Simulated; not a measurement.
Cr+, configuration [Ne] 3s1.75 3p6 3d5 4d0.25 (fractional occupations, a model configuration).

All-electron calculation, scalar-relativistic Kohn-Sham, BLYP, spin-polarised, spherical densities, finite nucleus; open shells are filled with parallel spins first; Fermi nuclear charge, rms radius 3.6452 fm. Program: a radial shooting solver on a logarithmic mesh with Libxc functionals.

Energy parts (Ry):
| part | energy |
|---|---|
| total | -2100.06771 |
| kinetic | 2121.49153 |
| electron-nucleus | -4996.83639 |
| Hartree | 873.10212 |
| exchange-correlation | -97.82497 |

Orbitals (lengths in bohr, moments of r in powers of bohr; <r^-3> diverges for s and p1/2; r(90%) holds 90 % of the orbital's charge):
| orbital | occ. | eigenvalue (Ry) | <r^-3> | r(90%) |
|---|---|---|---|---|
| 1s up | 1 | -433.0837 | - | 0.113 |
| 1s down | 1 | -433.0752 | - | 0.113 |
| 2s up | 1 | -49.71427 | - | 0.455 |
| 2s down | 1 | -49.58201 | - | 0.454 |
| 2p up | 3 | -41.89853 | 361.9 | 0.427 |
| 2p down | 3 | -41.79476 | 363.1 | 0.426 |
| 3s up | 1 | -6.21139 | - | 1.35 |
| 3s down | 0.75 | -5.84630 | - | 1.36 |
| 3p up | 3 | -4.11503 | 43.33 | 1.49 |
| 3p down | 3 | -3.76218 | 42.47 | 1.51 |
| 3d up | 5 | -0.95535 | 3.162 | 2.32 |
| 4s up | 0 | -0.84081 | - | 4.36 |
| 3d down | 0 | -0.66853 | 2.735 | 2.75 |
| 4p up | 0 | -0.51985 | 2.668 | 5.68 |
| 4d up | 0.25 | -0.21403 | 0.1180 | 10.7 |

The highest occupied level is 4d up at -2.912 eV. The configuration is held as typed, so some empty levels lie below it. Spin moment in Bohr magnetons: 5.5. The spin density at the nucleus is 15.77 e/bohr^3 (1s 0.11, 2s -1.62, 3s 17.27).

The run behind this took 0.28 s on one thread of Arm Neoverse N1. The host was shared with other jobs, which can slow a run.
